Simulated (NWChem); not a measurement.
```
                   SMILES   formula       geometry optimised at
-  ----------------------  --------  --------------------------
A  [GeH]([Cl])([Cl])[CH3]  CH4Cl2Ge         PBE-D3(BJ)/def2-SVP
B              [SeH][BeH]    BeH2Se  B3LYP/6-31G* (spherical d)
C          [Cl][ZrH2][Cl]   ZrH2Cl2               PBE0/def2-SVP
D            [F][AlH][Br]    AlHBrF               PBE0/def2-SVP
```

### Question
Rank by dipole moment, lowest first, as NWChem gives it at MN15/def2-TZVP; def2 core potentials past Kr.

### Answer
C (0.28 D), B (0.53 D), D (1.14 D), A (2.81 D)
